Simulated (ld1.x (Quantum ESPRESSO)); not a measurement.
**Pseudopotential generation for iron: PAW, PBEsol, scalar-relativistic.**

ld1.x (Quantum ESPRESSO) 7.5 input, shortened:

```
&input
   title='Fe', zed=26., rel=1, dft='PBESOL', iswitch=3,
   config='[Ar] 3d6 4s1 4p1 4f-2'
 /
 &inputp
   pseudotype=3, lpaw=.true., tm=.true., lloc=-1, rcloc=0.95,
   nlcc=.false.,
   which_augfun='PSQ', rmatch_augfun_nc=.true.
 /
7
3S  1  0   2.00   0.00  1.15  1.55  0.0
4S  2  0   1.00   0.00  1.15  1.55  0.0
3P  2  1   6.00   0.00  1.55  1.85  0.0
4P  3  1   1.00   0.00  1.55  1.85  0.0
3D  3  2   6.00   0.00  0.70  0.95  0.0
3D  3  2   0.00   4.00  0.70  0.95  0.0
4F  4  3  -2.00   0.20  1.50  1.70  0.0
 &test
   configts(1)='3s2 3p6 3d6 4s1 4p1'
 /
```

All-electron outer shells of the reference configuration (PBEsol, scalar-relativistic, ld1.x):

```json
{"shell": "2s", "level (eV)": "-820.48", "outermost node (bohr)": "0.08", "outermost maximum (bohr)": "0.22"}
{"shell": "2p", "level (eV)": "-699.64", "outermost node (bohr)": "–", "outermost maximum (bohr)": "0.18"}
{"shell": "3s", "level (eV)": "-95.50", "outermost node (bohr)": "0.33", "outermost maximum (bohr)": "0.70"}
{"shell": "3p", "level (eV)": "-61.66", "outermost node (bohr)": "0.30", "outermost maximum (bohr)": "0.72"}
{"shell": "3d", "level (eV)": "-9.20", "outermost node (bohr)": "–", "outermost maximum (bohr)": "0.71"}
{"shell": "4s", "level (eV)": "-6.37", "outermost node (bohr)": "1.00", "outermost maximum (bohr)": "2.38"}
{"shell": "4p", "level (eV)": "-2.12", "outermost node (bohr)": "1.10", "outermost maximum (bohr)": "3.17"}
```

Results:

* Largest excitation error: -24 meV (all-electron minus pseudo) for 3s2 3p5 3d6 4s2 4p0, out of 7 test configurations
* Lowest eigenvalue of the overlap operator: -6.82 (f channel); it is negative, so in a basis up to 400 Ry S is not positive definite and the file is unfit for use
* Density cutoff estimated by the generator: 906 Ry

The ghost test of this file was not conclusive. Its overlap operator is not positive definite in a basis up to 400 Ry (lowest eigenvalue s -0.04, f -6.82), so the file is unfit for use: the generalised eigenproblem breaks down once the basis is large enough, and its test numbers describe a broken file.

Generation and tests took about 3 s on one core of a shared server CPU.
